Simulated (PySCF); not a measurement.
NMR parameters of (H2Ga-mu-NHMe)2

(H2Ga-mu-NHMe)2, C2H12Ga2N2.

Geometry:
```json
{"atom": "Ga1", "x (Å)": "1.011", "y (Å)": "0.876", "z (Å)": "0.805"}
{"atom": "H2", "x (Å)": "1.020", "y (Å)": "1.582", "z (Å)": "2.211"}
{"atom": "H3", "x (Å)": "2.183", "y (Å)": "0.912", "z (Å)": "-0.243"}
{"atom": "N4", "x (Å)": "-0.732", "y (Å)": "1.281", "z (Å)": "-0.133"}
{"atom": "C5", "x (Å)": "-0.661", "y (Å)": "1.731", "z (Å)": "-1.523"}
{"atom": "Ga6", "x (Å)": "-1.437", "y (Å)": "-0.582", "z (Å)": "0.210"}
{"atom": "H7", "x (Å)": "-1.588", "y (Å)": "-1.337", "z (Å)": "-1.161"}
{"atom": "H8", "x (Å)": "-2.520", "y (Å)": "-0.521", "z (Å)": "1.349"}
{"atom": "N9", "x (Å)": "0.362", "y (Å)": "-1.026", "z (Å)": "1.014"}
{"atom": "C10", "x (Å)": "1.145", "y (Å)": "-2.073", "z (Å)": "0.356"}
{"atom": "H11", "x (Å)": "-1.268", "y (Å)": "1.955", "z (Å)": "0.412"}
{"atom": "H12", "x (Å)": "-0.145", "y (Å)": "2.701", "z (Å)": "-1.618"}
{"atom": "H13", "x (Å)": "-1.661", "y (Å)": "1.827", "z (Å)": "-1.978"}
{"atom": "H14", "x (Å)": "-0.098", "y (Å)": "0.999", "z (Å)": "-2.120"}
{"atom": "H15", "x (Å)": "0.260", "y (Å)": "-1.253", "z (Å)": "2.003"}
{"atom": "H16", "x (Å)": "1.266", "y (Å)": "-1.829", "z (Å)": "-0.710"}
{"atom": "H17", "x (Å)": "0.651", "y (Å)": "-3.057", "z (Å)": "0.414"}
{"atom": "H18", "x (Å)": "2.154", "y (Å)": "-2.168", "z (Å)": "0.789"}
```

GIAO calculations in PySCF 2.14 on the PBE0-D3(BJ)/def2-SVP structure: isolated species, non-relativistic, equivalent atoms averaged; basis pcSseg-1 (pcSseg-2 on Ga).

(1) Give the isotropic shieldings (ppm) with B3LYP, PBE, PBE0.

(2) And the chemical shifts, against references computed in the same way?

(3) Which part of the shielding of Ga1/Ga6 depends on the functional?

(4) What couplings does PBE/pcJ-1 (pcSseg-1 on Ga) (spin–dipole term only in couplings to heteroatoms) give?

Answers

(1) 
```csv
atoms,environment,B3LYP,PBE,PBE0
Ga1/Ga6,"Ga bonded to 2 N, 2 H",1442,1394,1468
N4/N9,"nitrogen bonded to C, 2 Ga, H",224.6,221.3,233.4
C5/C10,"carbon bonded to N, 3 H",140.8,140.7,146.8
H2/H3/H7/H8,hydrogen on a Ga bonded to 2 N,26.86,26.41,26.73
H12/H13/H14/H16/H17/H18,hydrogen on a carbon bonded to N,28.76,28.53,28.66
H11/H15,"hydrogen on a nitrogen bonded to C, 2 Ga",30.62,30.20,30.51
HOMO–LUMO gap (eV),–,6.81,5.25,7.26
```

(2) 
| atoms | nucleus, reference | B3LYP | PBE | PBE0 |
| --- | --- | --- | --- | --- |
| Ga1/Ga6 | 71Ga, [Ga(H2O)6]3+ | 357 | 353 | 349 |
| N4/N9 | 15N, NH3 | 38.9 | 43.8 | 32.3 |
| C5/C10 | 13C, TMS | 38.5 | 39.4 | 37.7 |
| H2/H3/H7/H8 | 1H, TMS | 4.52 | 4.79 | 4.54 |
| H12/H13/H14/H16/H17/H18 | 1H, TMS | 2.62 | 2.67 | 2.61 |
| H11/H15 | 1H, TMS | 0.77 | 1.00 | 0.75 |

(3) Diamagnetic: B3LYP 2643, PBE 2644, PBE0 2643 ppm; paramagnetic: B3LYP -1200, PBE -1250, PBE0 -1175 ppm. The diamagnetic part, set mainly by inner electrons, hardly moves; the paramagnetic part goes with low-lying magnetically allowed excitations and carries the spread.

(4) 1J(C5,H12) = 129.3, 1J(N4,H11) = -63.2, 1J(N4,C5) = -2.1, 2J(H2,H3) = 27.1, 2J(H12,H13) = -11.0, 2J(N4,N9) = 5.4, 2J(H2,N4) = -4.2, 3J(H11,H12) = 8.6, 3J(H2,C5) = 3.1 Hz (averaged over equivalent pairs; isotopes 13C, 1H, 15N).

Relativistic effects, spin–orbit coupling among them, are left out; they matter for Ga and for the light atoms bonded to it. Experimental scales use liquid or dissolved standards, which lie at an offset from isolated NH3 (liquid NH3: subtract about 20 ppm).

Wall times with 18 atoms in the input: B3LYP/pcSseg-1 Ga:pcSseg-2 NMR shielding, 35 s; PBE0/pcSseg-1 Ga:pcSseg-2 NMR shielding, 49 s; PBE/pcSseg-1 Ga:pcSseg-2 NMR shielding, 54 s; PBE/pcJ-1 Ga:pcSseg-1 indirect spin-spin coupling, 58 s. They ran on one thread of AMD EPYC 9R45. Each time covers all that its run computed. The hosts were shared with other jobs.
